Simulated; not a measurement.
The numbers below are computed, except where a source is named.
Md II, configuration [Rn] 5f12 7s1 7p1 (not the ground configuration).

Level of theory: scalar-relativistic Kohn-Sham, PBE, spin-unpolarised, spherical densities, finite nucleus; Fermi nuclear charge, rms radius 5.89 fm (estimated from 0.836 A^(1/3) + 0.57 fm) (a radial shooting solver on a logarithmic mesh with Libxc functionals).

Energy parts (hartree):
part                       energy
total                 -35607.7819
kinetic                43749.6170
electron-nucleus      -91824.2403
Hartree                13027.0972
exchange-correlation    -560.2558

Orbitals (lengths in bohr, moments of r in powers of bohr; <r^-3> diverges for s and p1/2):
1s: occ. 2; eigenvalue (hartree) -5373.680; <r^2> 0.0001988; <1/r> 146.7
2s: occ. 2; eigenvalue (hartree) -1043.142; <r^2> 0.002931; <1/r> 34.66
2p: occ. 6; eigenvalue (hartree) -834.6837; <r^-3> 71450; <r^2> 0.002774; <1/r> 27.27
3s: occ. 2; eigenvalue (hartree) -271.3652; <r^2> 0.01883; <1/r> 12.64
3p: occ. 6; eigenvalue (hartree) -214.6979; <r^-3> 17990; <r^2> 0.02105; <1/r> 10.60
3d: occ. 10; eigenvalue (hartree) -172.4400; <r^-3> 1817; <r^2> 0.01770; <1/r> 9.712
4s: occ. 2; eigenvalue (hartree) -73.09613; <r^2> 0.08519; <1/r> 5.542
4p: occ. 6; eigenvalue (hartree) -54.65838; <r^-3> 4968; <r^2> 0.1023; <1/r> 4.740
4d: occ. 10; eigenvalue (hartree) -38.55360; <r^-3> 465.5; <r^2> 0.1105; <1/r> 4.273
4f: occ. 14; eigenvalue (hartree) -22.37246; <r^-3> 107.7; <r^2> 0.1040; <1/r> 3.933
5s: occ. 2; eigenvalue (hartree) -17.26075; <r^2> 0.3455; <1/r> 2.572
5p: occ. 6; eigenvalue (hartree) -11.32775; <r^-3> 1294; <r^2> 0.4477; <1/r> 2.178
5d: occ. 10; eigenvalue (hartree) -5.78299; <r^-3> 102.3; <r^2> 0.6016; <1/r> 1.832
6s: occ. 2; eigenvalue (hartree) -2.79596; <r^2> 1.654; <1/r> 1.094
6p: occ. 6; eigenvalue (hartree) -1.41459; <r^-3> 197.9; <r^2> 2.669; <1/r> 0.8395
5f: occ. 12; eigenvalue (hartree) -0.74522; <r^-3> 12.87; <r^2> 1.314; <1/r> 1.281
7s: occ. 1; eigenvalue (hartree) -0.44937; <r^2> 11.59; <1/r> 0.3891
7p: occ. 1; eigenvalue (hartree) -0.24951; <r^-3> 18.66; <r^2> 21.94; <1/r> 0.2785

The highest occupied level is 7p at -6.789 eV. Summed over all electrons, <r^2> = 81.72 bohr^2, which gives a Langevin (diamagnetic) susceptibility term of -64.7 x 10^-6 cm^3/mol. The density falls to 0.001 e/bohr^3 at r = 4.98 bohr. The electron density at the nucleus is 1.496e+07 e/bohr^3 (large components only).

Run time: the calculation behind this took 0.19 s (wall time) on one thread of Arm Neoverse V2. The host was shared, so the time is rough.
